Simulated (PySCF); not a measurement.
## How good is the calculation?

Molfile (atoms numbered from 1):
```
C6H6BrN
     RDKit          3D

 14 14  0  0  0  0  0  0  0  0999 V2000
    2.1682   -0.1596   -0.6837 N   0  0  0  0  0  0  0  0  0  0  0  0
    0.8607   -0.0917   -0.2661 C   0  0  0  0  0  0  0  0  0  0  0  0
    0.2652   -1.1602    0.4136 C   0  0  0  0  0  0  0  0  0  0  0  0
   -1.0301   -1.0809    0.8863 C   0  0  0  0  0  0  0  0  0  0  0  0
   -1.7821    0.0704    0.6972 C   0  0  0  0  0  0  0  0  0  0  0  0
   -1.2168    1.1407    0.0243 C   0  0  0  0  0  0  0  0  0  0  0  0
    0.0810    1.0557   -0.4467 C   0  0  0  0  0  0  0  0  0  0  0  0
    0.8193    2.5332   -1.3740 Br  0  0  0  0  0  0  0  0  0  0  0  0
    2.4390    0.4985   -1.3965 H   0  0  0  0  0  0  0  0  0  0  0  0
    2.5423   -1.0842   -0.8107 H   0  0  0  0  0  0  0  0  0  0  0  0
    0.8472   -2.0623    0.5715 H   0  0  0  0  0  0  0  0  0  0  0  0
   -1.4566   -1.9293    1.4085 H   0  0  0  0  0  0  0  0  0  0  0  0
   -2.7979    0.1376    1.0656 H   0  0  0  0  0  0  0  0  0  0  0  0
   -1.7808    2.0499   -0.1422 H   0  0  0  0  0  0  0  0  0  0  0  0
  1  2  1  0
  2  3  2  0
  3  4  1  0
  4  5  2  0
  5  6  1  0
  6  7  2  0
  7  8  1  0
  7  2  1  0
  1  9  1  0
  1 10  1  0
  3 11  1  0
  4 12  1  0
  5 13  1  0
  6 14  1  0
M  END
```

What is known from experiment: δ ¹³C C7 107.4 ppm (measured; solution, DMSO-d6; Viesser, Ducati, Tormena, Autschbach, PCCP 2018 (ESI)).
δ ¹³C C7 109.5 ppm (measured; solution, CDCl3; Viesser, Ducati, Tormena, Autschbach, PCCP 2018 (ESI)).

Theory: GIAO B97-2/pcSseg-2 shieldings, coordinates at the PBE0-D3(BJ)/def2-TZVP level, in PySCF 2.14 (averaged over atoms made equivalent by symmetry, fast rotation or ring inversion, one computed conformer, isolated molecule, non-relativistic Hamiltonian).

(1) Set the calculated values beside the experiment.

(2) How far are the unscaled ¹³C shifts from the references?

Results:

(1) 
Reference values: measured (solution, DMSO-d6; Viesser, Ducati, Tormena, Autschbach, PCCP 2018 (ESI)).
```csv
atoms,quantity,reference,computed,"computed, scaled"
C7,δ ¹³C,107.4,127.2,106.8
```

Reference values: measured (solution, CDCl3; Viesser, Ducati, Tormena, Autschbach, PCCP 2018 (ESI)).
| atoms | quantity | reference | computed | computed, scaled |
| --- | --- | --- | --- | --- |
| C7 | δ ¹³C | 109.5 | 127.2 | 106.8 |

Computed shifts are σ(ref) − σ with the named reference compound (TMS for H and C) calculated as an isolated molecule at the same level. The measured values may be among those fitted. Shieldings were converted by linear fits to measured shifts (mostly CDCl3, TMS scale, for H and C): ¹³C: δ = 176.90 − 0.966σ -14.0 per attached Br (rms 2.0 ppm, 686 shifts, 2.1 ppm with the 3 outliers that the fit left out). Occasional misses reach two or three times the rms, and more in compound classes unlike the fitted ones.

(2) Mean signed difference +18.75 ppm, mean absolute 18.75 ppm over 2 comparisons; the largest is +19.8 ppm at C7 (aromatic carbon bearing bromine).

Spin–orbit coupling is missing: it shields a carbon bonded to bromine, so the measured shift of such a carbon is lower than the computed one.

Run time: the B97-2/pcSseg-2 NMR shielding run behind this (14 atoms in its input) took 4.1 min on 2 threads of Intel Xeon at 2.5 GHz, with a peak memory of 2.8 GiB. The host was shared with other jobs.
